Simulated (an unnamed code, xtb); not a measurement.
One start, two levels: [Si(Me)2]+ (intended: bonds 6 C–H, 2 C–Si), torsions set: C2-Si1-C6-H7 = 60 deg, C6-Si1-C2-H3 = 120 deg.

```xyz
9

Si     0.3892     0.8258     0.8747
C     -1.3053     0.6845    -0.0365
H     -2.1090     0.5295     0.6825
H     -1.3550    -0.1246    -0.7673
H     -1.5309     1.6140    -0.5580
C      1.3294    -0.6558     0.0796
H      1.4052    -0.5269    -1.0011
H      0.8318    -1.6094     0.2614
H      2.3450    -0.7371     0.4648
```
Charge +1, spin multiplicity 2.

With GFN2-xTB as run in xtb the first stationary point (first-order saddle, 50i cm⁻¹; Cs, probably held by the symmetry of the start) lies 32.63 kJ/mol below the start; after following the imaginary mode down by a further 0.50 kJ/mol, the intended bonds are there.

What does PBE0/def2-TZVP, unrestricted in the unnamed code give from the same start?

The same connectivity: the first stationary point (first-order saddle, 63i cm⁻¹; Cs, probably held by the symmetry of the start) lies 51.2 kJ/mol below the start; after following the imaginary mode down by a further 0.47 kJ/mol, the intended bonds are there; point group C2.
Bond lengths (Å): Si1–C2 1.833, Si1–C6 1.833, C2–H3 1.090, C2–H4 1.097, C2–H5 1.101, C6–H7 1.097, C6–H8 1.101, C6–H9 1.090; angles (°): C2–Si1–C6 121.1, Si1–C2–H3 113.1, Si1–C2–H4 109.1, Si1–C2–H5 106.8, H3–C2–H4 110.7, H3–C2–H5 108.9, H4–C2–H5 108.0, Si1–C6–H7 109.2, Si1–C6–H8 106.7, Si1–C6–H9 113.1, H7–C6–H8 108.0, H7–C6–H9 110.8, H8–C6–H9 108.8. GFN2-xTB: This xTB method has no spin polarisation; the multiplicity only sets the occupations.
PBE0: <S²> = 0.75. Bonds are judged by distance (1.2 times the sum of covalent radii, 1.32 for bridging hydrogen, 1.5 where pieces are held stiffly; atoms across a flat four-ring of two O, N, S or halogen bridges, and doubly bridged s-block atoms, are not joined).
